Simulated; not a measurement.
# H-ended zinc-blende III-V and SiC nanodots of 44 atoms: computed trends

13 gas-phase species were relaxed and their properties computed with PBE-D3(BJ)/def2-SVP. The same level gave the geometry.

Orbital energies are measured against the vacuum level. The ionisation energy is E(N − 1) − E(N) at the parent's geometry. In the def2 sets, heavy atoms carry core potentials.

A: As22Ga22H42 nanodot (86 atoms, charge 0, multiplicity 1)
B: Ga22P22H42 nanodot (86 atoms, charge 0, multiplicity 1)
C: In22P22H42 nanodot (86 atoms, charge 0, multiplicity 1)
D: Al22As22H42 nanodot (86 atoms, charge 0, multiplicity 1)
E: Al22P22H42 nanodot (86 atoms, charge 0, multiplicity 1)
F: Ga22Sb22H42 nanodot (86 atoms, charge 0, multiplicity 1)
G: In22Sb22H42 nanodot (86 atoms, charge 0, multiplicity 1)
H: B22P22H42 nanodot (86 atoms, charge 0, multiplicity 1)
I: Al22N22H42 nanodot (86 atoms, charge 0, multiplicity 1)
J: Ga22N22H42 nanodot (86 atoms, charge 0, multiplicity 1)
K: In22N22H42 nanodot (86 atoms, charge 0, multiplicity 1)
L: B22N22H42 nanodot (86 atoms, charge 0, multiplicity 1)
M: C22Si22H42 nanodot (86 atoms, charge 0, multiplicity 1)

```
species  HOMO (eV)  LUMO (eV)  HOMO–LUMO gap (eV)  vertical ionisation energy (Delta-SCF) (eV)  dipole moment (D)
-------  ---------  ---------  ------------------  -------------------------------------------  -----------------
A            -5.39      -2.60                2.79                                         6.65              20.90
B            -5.39      -2.47                2.92                                         6.71              22.72
C            -5.33      -2.82                2.51                                         6.56              21.49
D            -5.60      -2.92                2.68                                         6.90              23.74
E            -5.63      -2.89                2.74                                         6.98              25.03
F            -5.36      -2.94                2.42                                         6.53              18.35
G            -5.33      -3.37                1.96                                            –              16.62
H            -5.11      -2.27                2.84                                         6.61              22.33
I            -5.41      -2.00                3.41                                         7.00              24.12
J            -5.35      -1.93                3.43                                            –              22.75
K            -5.28      -3.03                2.25                                         6.68              21.35
L            -4.65      -1.63                3.02                                         6.54              24.16
M            -5.87      -1.50                4.37                                         7.29               2.64
```

The HOMO runs from -5.87 eV (M) to -4.65 eV (L), a spread of 1.22 eV. The LUMO runs from -3.37 eV (G) to -1.50 eV (M), a spread of 1.87 eV. The HOMO–LUMO gap runs from 1.96 eV (G) to 4.37 eV (M), a spread of 2.41 eV. The vertical ionisation energy (Delta-SCF) runs from 6.53 eV (F) to 7.29 eV (M), a spread of 0.76 eV. The dipole moment runs from 2.64 D (M) to 25.03 D (E), a spread of 22.39 D. The vertical ionisation energy (Delta-SCF) plus ε(HOMO) averages 1.40 eV, a measure of how far orbital energies of this functional are from removal energies. The fundamental gap (ionisation energy minus electron affinity) exceeds the orbital gap by 2.43 eV on average.

Limits: lone species in the gas phase, one start for each with no search for lower structures at the DFT level, no frequency check at the DFT level, no zero-point, thermal or spin–orbit terms unless named. Members left out of the table because their bonds changed, their electronic state was unstable or doubtful, or their runs didn't finish: 1.

Codes: unnamed code.
